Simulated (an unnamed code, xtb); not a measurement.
C4H10P2S: which of two isomers lies lower

We compare I, `S=[PH]1CCPCC1`, a singlet, with II, `C=CC[P@](C)(P)=S`, a singlet. Both are isolated molecules in the gas phase, relaxed with PBE-D3(BJ)/def2-SVP, each in the lowest conformer that the search found.

Problem. Estimate which is lower in electronic energy at CCSD(T)/def2-SVP + ΔMP2/def2-TZVPP, and by roughly how much.

Solution. The CCSD(T)/def2-SVP + ΔMP2/def2-TZVPP calculation puts structure I lower, by 44.3 kJ/mol.

Level by level:

| level | geometry | E(II) − E(I) (kJ/mol) | departure from the last row (kJ/mol) | job, with rough time for the two |
| --- | --- | --- | --- | --- |
| PBE-D3(BJ)/def2-SVP | PBE-D3(BJ)/def2-SVP | +44.2 | −0.1 | optimisation, 41 s |
| HF/def2-SVP | PBE-D3(BJ)/def2-SVP | +40.1 | −4.2 | part of the CCSD(T) run |
| MP2/def2-SVP | PBE-D3(BJ)/def2-SVP | +53.3 | +9.0 | part of the CCSD(T) run |
| CCSD(T)/def2-SVP | PBE-D3(BJ)/def2-SVP | +43.4 | −0.9 | single point |
| CCSD(T)/def2-SVP + ΔMP2/def2-TZVPP | PBE-D3(BJ)/def2-SVP | +44.3 |  | single point, 2.2 min |

As drawn, II has 1 C=C, 1 P–P in place of 2 C–P, 1 C–C. Structure I has a 6-membered ring, II no ring.

None of the levels shown reverses the order. The largest departure from CCSD(T)/def2-SVP + ΔMP2/def2-TZVPP is that of MP2/def2-SVP, 9.0 kJ/mol. Levels run at GFN2-xTB geometries aren't shown. The last row adds to CCSD(T) the change of the MP2 difference between the two basis sets, here +0.9 kJ/mol.

With thermal terms from frequencies at re-optimised GFN2-xTB minima (ideal gas, soft modes damped towards free rotors, one conformer each, 298.15 K, 1 atm): the zero-point term adds −11.5 kJ/mol; ΔH is +39.6 and ΔG +24.2 kJ/mol.

The correlated steps freeze 19 core orbitals. Mirror images aren't counted in ΔG. Programs: unnamed code, xtb 6.7.1; the last row on 4 threads of Arm Neoverse V1 on a shared host.

Wall times with 17 atoms in the input: unnamed code (10 runs), 0.28 to 48 s each. They ran on 4 threads of Arm Neoverse V1. The times give a sense of scale. The machines were shared, and the unnamed code was a development build.
